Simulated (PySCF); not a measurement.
## Substituent chemical shifts

Parent skeleton `[CH3:1][AsH2:2]`; one hydrogen on atom 1 is replaced by X. Hydrogens on one atom are averaged.

Method: geometry: PBE0-D3(BJ)/def2-SVP, NMR shieldings at PBE0/pcSseg-1/GIAO, in PySCF (fast rotation and ring inversion assumed for equivalent nuclei, no solvent model, single conformer, non-relativistic Hamiltonian).

Scale: TMS for 13C (σ = 184.41 ppm) and 1H (σ = 31.27 ppm); AsH3 for 75As (σ = 1910.42 ppm) (reference shieldings calculated alike).

Parent (X = H): C1 -2.1, As2 199.1, H(C1) 0.90, H(As2) 3.05 ppm. Effects are Δδ = δ(X) − δ(H), positive for deshielding.

Known members:
```tsv
X	C1	As2	H(C1)	H(As2)
BH2	+21.6	-295.5	+0.81	-1.16
CN	+3.9	+94.5	+0.86	+0.66
```

Four more derivatives gave (Δδ, ppm):
| compound | C1 | As2 | H(C1) | H(As2) |
| --- | --- | --- | --- | --- |
| 1 | +26.8 | +51.9 | +1.51 | +0.11 |
| 2 | +36.6 | -56.3 | +1.38 | +0.21 |
| 3 | +33.5 | -50.0 | +1.36 | -0.56 |
| 4 | +8.9 | +134.6 | +1.05 | +0.48 |

Q: Their substituents are CHO, COO-, ethynyl, vinyl. Which is which?

A: 1: X = vinyl (C=CC[AsH2]); 2: X = CHO (O=CC[AsH2]); 3: X = COO- (O=C([O-])C[AsH2]); 4: X = ethynyl (C#CC[AsH2]).

Timing: 7 timed runs behind this (PBE0/pcSseg-1 NMR shielding; inputs of 7 to 11 atoms) took 3.5 to 12 s of wall time each (median 7.9 s), on one thread of AMD EPYC 9B45 (where recorded). Some hosts were shared, so the times are rough.
